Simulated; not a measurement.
The cobalt ion Co4+, 23 electrons, occupied as [Ar] 3d5. Method: scalar-relativistic Kohn-Sham, r2SCAN, spin-polarised, spherical densities, finite nucleus; open shells are filled with parallel spins first; meta-GGA in the generalised Kohn-Sham scheme; Fermi nuclear charge, rms radius 3.7875 fm; computed with a radial shooting solver on a logarithmic mesh with Libxc functionals.

Local quantities along the radius. ELF = 1/(1 + alpha^2) is the electron localisation function; alpha = (tau - tau_W)/tau_unif compares the Pauli kinetic energy density with that of the uniform gas (summed over spins). tau is taken from the large components.

| r (bohr) | ELF | alpha |
|---|---|---|
| 0.002365 | 1.000 | 0.01670 |
| 0.002982 | 1.000 | 0.01708 |
| 0.003791 | 1.000 | 0.01781 |
| 0.004781 | 1.000 | 0.01890 |
| 0.006078 | 1.000 | 0.02060 |
| 0.007726 | 0.999 | 0.02313 |
| 0.009744 | 0.999 | 0.02676 |
| 0.01239 | 0.999 | 0.03252 |
| 0.01575 | 0.998 | 0.04176 |
| 0.01986 | 0.997 | 0.05677 |
| 0.02525 | 0.993 | 0.08477 |
| 0.03184 | 0.981 | 0.1374 |
| 0.04047 | 0.940 | 0.2526 |
| 0.05145 | 0.794 | 0.5092 |
| 0.06489 | 0.501 | 0.9979 |
| 0.08249 | 0.293 | 1.553 |
| 0.1049 | 0.336 | 1.407 |
| 0.1322 | 0.574 | 0.8613 |
| 0.1681 | 0.777 | 0.5353 |
| 0.212 | 0.821 | 0.4663 |
| 0.2695 | 0.672 | 0.6983 |
| 0.3426 | 0.266 | 1.659 |
| 0.4321 | 0.218 | 1.894 |
| 0.5493 | 0.591 | 0.8312 |
| 0.6927 | 0.791 | 0.5133 |
| 0.8806 | 0.790 | 0.5160 |
| 1.119 | 0.648 | 0.7374 |
| 1.412 | 0.355 | 1.347 |
| 1.795 | 0.095 | 3.090 |
| 2.282 | 0.014 | 8.504 |
| 2.877 | 0.001 | 29.31 |

On this mesh the ELF has minima near r = 0.093, 0.38 bohr, which separate the shells, and maxima near 0.21 (0.82), 0.78 (0.81).

Timing: the calculation behind this took 0.17 s of wall time on one thread (processor not recorded).
